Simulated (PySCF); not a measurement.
Several molecules and their computed UV-vis stick spectra, shuffled. Theory: PySCF 2.14.0, density-fitted response routines, TDDFT CAM-B3LYP/def2-SVPD, vertical, gas phase, core orbitals frozen in the response. Geometries: GFN2-xTB; one conformer of each isolated species. Triplets are in the Tamm–Dancoff approximation.

A. `C/N=C/C(=S)N(C)C`
B. `C([C@H](C#C)F)=C=O`
C. `O=CC1=CC/1=C/F`
D. `c1c(C(=O)Cl)ccs1`
E. `O=S(=O)(Cl)[C@@H](F)CF`

Lowest singlet levels (six at most, fewer where fewer were computed) with oscillator strengths:

1. 205 nm (f 0.005); 188 nm (f 0.027); 183 nm (f 0.088); 177 nm (f 0.014); 157 nm (f 0.011); 155 nm (f 0.109); T1 5.35 eV
2. 391 nm (f 0.083); 368 nm (f 0.000); 222 nm (f 0.000); 207 nm (f 0.006); 192 nm (f 0.001); 188 nm (f 0.354); T1 2.03 eV
3. 327 nm (f 0.001); 200 nm (f 0.013); 190 nm (f 0.025); 188 nm (f 0.039); 180 nm (f 0.000); 177 nm (f 0.024); T1 3.44 eV
4. 261 nm (f 0.000); 244 nm (f 0.021); 230 nm (f 0.260); 201 nm (f 0.000); 192 nm (f 0.188); 190 nm (f 0.093); T1 3.54 eV
5. 448 nm (f 0.001); 301 nm (f 0.073); 293 nm (f 0.132); 207 nm (f 0.021); 203 nm (f 0.198); 201 nm (f 0.223); T1 2.46 eV

Question: Which spectrum belongs to which structure?

Answer: 1 = E, 2 = C, 3 = B, 4 = D, 5 = A.
- A: S1 at 2.77 eV, HOMO→LUMO (97%); Löwdin shares by element: HOMO sulfur 74%, carbon 10% or more (atoms not listed hold the other 17%); LUMO carbon 36% or more, sulfur 22%, nitrogen 21% or more (atoms not listed hold the other 21%); HOMO -7.38 and LUMO -0.94 eV.
- B: S1 at 3.79 eV, HOMO→LUMO (93%); Löwdin shares by element: HOMO carbon 63% or more, oxygen 21% (atoms not listed hold the other 16%); LUMO carbon 51% or more, oxygen 31%, hydrogen 6% or more; HOMO -8.88 and LUMO -0.41 eV.
- C: S1 at 3.17 eV, HOMO→LUMO (98%); Löwdin shares by element: HOMO carbon 68% or more, fluorine 13% (atoms not listed hold the other 19%); LUMO carbon 66% or more, oxygen 22%; HOMO -7.90 and LUMO -1.92 eV; point group Cs, 2 of its 6 listed states under f = 0.0005.
- D: S1 at 4.75 eV, HOMO-2→LUMO (86%); Löwdin shares by element: HOMO carbon 83% or more (atoms not listed hold the other 17%); LUMO carbon 43% or more, oxygen 19%, sulfur 14% (atoms not listed hold the other 23%); HOMO -9.04 and LUMO -1.08 eV; point group Cs, 2 of its 6 listed states under f = 0.0005.
- E: S1 at 6.04 eV, HOMO→LUMO (90%); Löwdin shares by element: HOMO oxygen 49%, chlorine 46%; LUMO chlorine 42%, sulfur 25%, carbon 9% or more, oxygen 8% or more (atoms not listed hold the other 16%); HOMO -10.80 and LUMO -0.80 eV.

Timing: 5 timed runs behind this (TDDFT CAM-B3LYP/def2-SVPD; inputs of 10 to 18 atoms) needed 21 to 67 s of wall time each (median 43 s), on one thread of Arm Neoverse N1 or Arm Neoverse V2 (where recorded). Some hosts were shared with other jobs, which can slow a run.
